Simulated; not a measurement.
Species: O. Configuration: [He] 2s2 2p2 3s2 (not the ground configuration). Calculated with a radial shooting solver on a logarithmic mesh with Libxc functionals: Dirac Kohn-Sham, BP86, spin-unpolarised, spherical densities, point nucleus; open shells are shared between the two j in proportion to 2j + 1.

Normalised radial functions P(r) = r R(r) (large component), r in bohr:

| r | 3p1/2 |
|---|---|
| 0.01496 | 0.0010 |
| 0.02178 | 0.0020 |
| 0.03172 | 0.0040 |
| 0.0462 | 0.0079 |
| 0.06729 | 0.0155 |
| 0.09801 | 0.0292 |
| 0.1416 | 0.0518 |
| 0.2062 | 0.0872 |
| 0.3004 | 0.1337 |
| 0.4375 | 0.1799 |
| 0.6372 | 0.1985 |
| 0.928 | 0.1481 |
| 1.352 | 0.0035 |
| 1.953 | -0.2039 |
| 2.844 | -0.4065 |
| 4.143 | -0.4822 |
| 6.033 | -0.3669 |
| 8.787 | -0.1657 |
| 12.8 | -0.0434 |

3p1/2 (empty): eigenvalue -1.753 eV, 1 radial node at r = 1.36 bohr, <r> = 4.84 bohr, 90 % of the charge inside 7.44 bohr.

Run time: the run behind this took 0.07 s on one thread (processor not recorded).
